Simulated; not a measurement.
BCNCl2O⁺, that is BCl2(NCO) with one electron fewer. Total charge 1; doublet. Geometry r2SCAN-D4/def2-SVP, that of the neutral singlet; atoms count from 1.

```tsv
atom	x (Å)	y (Å)	z (Å)
B1	-0.375	-0.838	-0.397
Cl2	0.471	-2.360	-0.156
Cl3	-1.860	-0.816	-1.336
N4	0.131	0.347	0.153
C5	0.594	1.346	0.635
O6	1.039	2.320	1.101
```

**Question.** Estimate the Mulliken populations from the PBE0/def2-TZVP orbitals of the program.

**Answer.** 
| atom | charge (e) | spin (α − β) |
| --- | --- | --- |
| B1 | 0.13 | -0.08 |
| Cl2 | 0.21 | 0.30 |
| Cl3 | 0.20 | 0.29 |
| N4 | 0.07 | 0.34 |
| C5 | 0.39 | -0.08 |
| O6 | 0.00 | 0.23 |
Mulliken values and Mayer orders depend strongly on the basis.

**Question.** Where does the spin sit?

**Answer.** Summed by element: B -0.08, Cl 0.59, N 0.34, C -0.08, O 0.23, of 1 unpaired in all. Largest on single atoms: N4 0.34, Cl2 0.30, Cl3 0.29.

**Question.** And the Mayer bond orders between bonded heavy atoms (over 0.3)?

**Answer.** B1–Cl2 1.32 (1.76 Å); B1–Cl3 1.32 (1.76 Å); B1–N4 1.25 (1.40 Å); N4–C5 1.92 (1.20 Å); C5–O6 2.18 (1.17 Å).
